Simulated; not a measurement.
Species: S II. Configuration: [Ne] 3s2 3p3 (the NIST ground configuration). Calculated with a radial shooting solver on a logarithmic mesh with Libxc functionals: scalar-relativistic Kohn-Sham, exchange-only LDA, spin-polarised, spherical densities, finite nucleus; open shells are filled with parallel spins first; Fermi nuclear charge, rms radius 3.2611 fm.

Normalised radial functions P(r) = r R(r), r in bohr:

r,2p down,3s up
0.004105,0.0023,0.0439
0.006124,0.0048,0.0631
0.00921,0.0106,0.0900
0.01385,0.0228,0.1249
0.02066,0.0479,0.1653
0.03107,0.0993,0.2058
0.04635,0.1959,0.2285
0.0697,0.3706,0.2042
0.1048,0.6471,0.0952
0.1564,1.0011,-0.1065
0.2352,1.3366,-0.3402
0.3536,1.4392,-0.4180
0.5276,1.1704,-0.1601
0.7933,0.6439,0.3869
1.184,0.2115,0.8158
1.78,0.0318,0.7655
2.676,0.0016,0.3715
3.993,0.0000,0.0862
6.004,0.0000,0.0069
9.029,0.0000,0.0001
13.47,0.0000,0.0000

2p down: eigenvalue -165.55 eV, 0 radial nodes, <r> = 0.443 bohr, 90 % of the charge inside 0.739 bohr. 3s up: eigenvalue -27.694 eV, 2 radial nodes at r = 0.129, 0.602 bohr, <r> = 1.64 bohr, 90 % of the charge inside 2.47 bohr.

The calculation behind this took 0.15 s (wall time) on one thread of Arm Neoverse N1. The host was shared, so the time is rough.
